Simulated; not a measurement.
A set of 12 reactions (atomization), with CCSD(T)/CBS values in kJ/mol:

| reaction | ΔE |
| --- | --- |
| `CS[SiH](O)S` → C• + 6 H• + O• + 2 S• + Si• | 3880.1 |
| `FC(F)CBr` → Br• + 2 C• + 2 F• + 3 H• | 2939.5 |
| `C/C=C/C(C)C` → 6 C• + 12 H• | 7304.5 |
| `C=CBCl` → B• + 2 C• + Cl• + 4 H• | 3154.7 |
| `CB[CH](F)[AlH2]` → Al• + B• + 2 C• + F• + 7 H• | 4182.7 |
| `C[N](C)[Ga]([OH])[SH]` → 2 C• + Ga• + 8 H• + N• + O• + S• | 4995.5 |
| `C[SiH2]B(F)F` → B• + C• + 2 F• + 5 H• + Si• | 3841.5 |
| `O=C1CC1(F)F` → 3 C• + 2 F• + 2 H• + O• | 3408.3 |
| `[CH3][Ga]([PH2])[BH]O` → B• + C• + Ga• + 7 H• + O• + P• | 4016.3 |
| `[CH3][AlH][O][SiH2][GaH2]` → Al• + C• + Ga• + 8 H• + O• + Si• | 4173.7 |
| `SC1CO1` → 2 C• + 4 H• + O• + S• | 2967.8 |
| `N=C1N([SiH3])[SiH]1Cl` → C• + Cl• + 5 H• + 2 N• + 2 Si• | 3851.1 |

Program: an electronic-structure code. Geometries: PBE0-D4/def2-TZVP. ΔE: electronic, gas phase. CCSD(T)/CBS is the MP2 limit (def2-TZVPP, def2-QZVPP) plus CCSD(T) − MP2 in def2-TZVPP, frozen cores. This one scheme is used for every species, atoms too. Functionals use def2-TZVPP. B3LYP here is the variant with VWN-RPA as its local correlation; programs differ in this. No spin–orbit coupling; open shells (•) take unrestricted orbitals. Spin–orbit coupling would lower the free atoms: a little for Al, B, C, Cl, F, O, S, Si; clearly for Br, Ga. Bonds to Br, Ga are less sure, by a few kJ/mol each and by 10 to 20 or more in all where they break to atoms, as the def2 sets lack core-valence functions. Scalar relativity is left out up to krypton. Each species was taken in one conformer, which may not be the lowest.

Q: Give the mean, mean absolute and largest difference (level minus CCSD(T)/CBS, kJ/mol) for: PBE-D4, B3LYP-D4, ωB97X-V, ωB97M-V, B2PLYP, PBE, PBE0, B3LYP, HF/def2-TZVPP, CCSD(T)/def2-TZVPP, HF/def2-QZVPP, SCS-MP2/def2-QZVPP, HF/CBS(def2), MP2/CBS(def2). (An estimate is asked.)

A: the program gave:
```
             level     mean  mean absolute  largest
            PBE-D4     87.8           94.3    216.1
          B3LYP-D4     -5.0           16.0    -33.8
           ωB97X-V     16.2           16.2     43.5
           ωB97M-V     15.0           19.0     32.6
            B2PLYP    -45.0           45.0    -77.4
               PBE     64.7           75.8    202.8
              PBE0     -7.0           32.2    -90.0
             B3LYP    -42.3           42.3    -86.2
     HF/def2-TZVPP  -1108.4         1108.4  -1751.5
CCSD(T)/def2-TZVPP   -103.3          103.3   -147.5
     HF/def2-QZVPP  -1103.2         1103.2  -1746.3
SCS-MP2/def2-QZVPP     11.4           11.9     37.7
      HF/CBS(def2)  -1102.4         1102.4  -1745.4
     MP2/CBS(def2)     72.4           72.4    151.9
```

The largest T1 diagnostic in the set is 0.018, for Al• (customary mark 0.045).

CCSD(T)/CBS is a level of theory with its own doubt, and the functionals carry their triple-zeta basis error, so these figures describe this set and don't rank the functionals.

Wall times of runs on species here (8 to 18 atoms): PBE-D4/def2-TZVPP single point (12 runs), 1.3 to 9 s each on 2 to 4 threads, plus one NVIDIA H100 GPU for 3 of the runs; B3LYP-D4/def2-TZVPP single point (12 runs), 2 to 12 s each on 2 to 4 threads, plus one NVIDIA H100 GPU for 3 of the runs; B97M-V/def2-TZVPP single point (6 runs), 3.3 to 14 s each on 2 to 4 threads, plus one NVIDIA H100 GPU for 2 of the runs; wB97M-V/def2-TZVPP single point (12 runs), 3.1 to 19 s each on 2 to 4 threads, plus one NVIDIA H100 GPU for 3 of the runs; PBE0-D4/def2-TZVP relaxation (12 runs), 14 s to 1.7 min each on 2 to 4 threads, plus one NVIDIA H100 GPU for 3 of the runs; PBE0-D4/def2-TZVP vibrational analysis (5 runs), 76 s to 4.7 min each on 2 to 4 threads, plus one NVIDIA H100 GPU for one of the runs. They ran on various AMD EPYC, Arm Neoverse and Intel Xeon processors (where recorded). Some hosts and some GPUs were shared with other jobs. The program was a development build.
